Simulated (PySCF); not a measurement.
Question: Write Cartesian coordinates for InChI=1S/C6H9Br/c7-6-3-4-1-5(6)2-4/h4-6H,1-3H2/t4-,5+,6-/m1/s1 as optimised with PBE0-D3(BJ)/def2-SVP.

Answer: 
```
atom  x, y, z in Å
Br1    0.6736   -2.5067   -0.4884
C2     0.5068   -0.5678   -0.6636
C3     1.0297    0.2168    0.5647
C4    -0.2542    0.9767    0.9161
C5    -0.7449    1.4259   -0.4783
C6    -0.9442   -0.0966   -0.6797
C7    -1.3242   -0.1328    0.8167
H8     1.0383   -0.3358   -1.5946
H9     1.8643    0.8834    0.2994
H10    1.3664   -0.4490    1.3715
H11   -0.2082    1.6671    1.7695
H12   -0.0386    1.9557   -1.1389
H13   -1.7029    1.9641   -0.4423
H14   -1.5870   -0.5105   -1.4673
H15   -1.1629   -1.0736    1.3656
H16   -2.3414    0.2444    0.9933
```

Any rigid rotation of these coordinates is as good. Atoms count from 1 in this order. The 5-membered ring C2–C3–C4–C7–C6 has internal angles of 82.8° to 102.5°; it is puckered, 0.32 Å rms from its mean plane, widest ring torsion 66°. Of the pairs four or more bonds apart, H13···H16 is among the closest relative to their van der Waals radii: 2.33 Å, 97 % of the sum of Bondi's values. The 4-membered ring C4–C5–C6–C7 has internal angles of 82.7° to 86.0°; it is puckered, 0.24 Å rms from its mean plane, widest ring torsion 35°. The 7 C–C bonds span 1.526 Å (C2–C6, drawn single) to 1.549 Å (C5–C6, drawn single), a spread of 0.023 Å.

Bonds between heavy atoms (Å): Br1–C2 1.954, C2–C3 1.548, C3–C4 1.533, C4–C5 1.545, C5–C6 1.549, C6–C7 1.544, C2–C6 1.526, C4–C7 1.545.

Computed, not measured: PBE0-D3(BJ)/def2-SVP geometry optimisation, gas phase (PySCF 2.14.0).

Point group: C1 (no symmetry element, even within 0.4 Å). Not checked by PBE0-D3(BJ)/def2-SVP frequencies.

Cost: the PBE0-D3(BJ)/def2-SVP geometry optimisation behind this (16 atoms in its input) took 98 s of wall time on one thread of Intel Xeon Platinum 8259CL, with a peak memory of 0.77 GiB. The host was shared, so the time is rough.
